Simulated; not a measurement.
Reaction (hydrogenolysis of the Si–N bond): `CO[Si](N)(O)[SiH3]` + H₂ → `CO[SiH](O)[SiH3]` + NH₃

Gas-phase electronic energies from the program, PBE0-D4/def2-TZVP geometries. CBS: MP2 limit from def2 TZ/QZ plus the TZ coupled-cluster correction, frozen cores. This one scheme is used for every species. Each species was taken in one conformer, which may not be the lowest.

| species | CCSD(T)/CBS(def2) energy (Eh) |
| --- | --- |
| `CO[Si](N)(O)[SiH3]` | -826.79892 |
| H₂ | -1.17544 |
| `CO[SiH](O)[SiH3]` | -771.44542 |
| NH₃ | -56.50880 |

Work out ΔE.

ΔE = (-771.44542) + (-56.50880) − (-826.79892) − (-1.17544) = 0.02014 Eh = +12.6 kcal/mol.

Largest T1 diagnostic among the species: 0.012.

In def2-TZVPP, CCSD(T) changes the Hartree–Fock value by +3.6 kcal/mol (the triples alone add +0.8 kcal/mol) and MP2 changes it by +5.0 kcal/mol. The D4 term adds +2.9 kcal/mol with B3LYP and +1.6 kcal/mol with PBE0; it sums over pairs of atoms, weighted by their polarisabilities, and B3LYP, whose exchange is more repulsive, gets the larger term.

B3LYP here is the variant with VWN-RPA as its local correlation; programs differ in this.

Wall-clock times of runs on species here: PBE0-D4/def2-TZVP relaxation (4 runs), 0.15 to 70 s each. They ran on 2 to 4 threads of AMD EPYC 7R13 (where recorded), plus one NVIDIA H100 GPU for one of the runs. Some shared hosts and GPUs; development build.
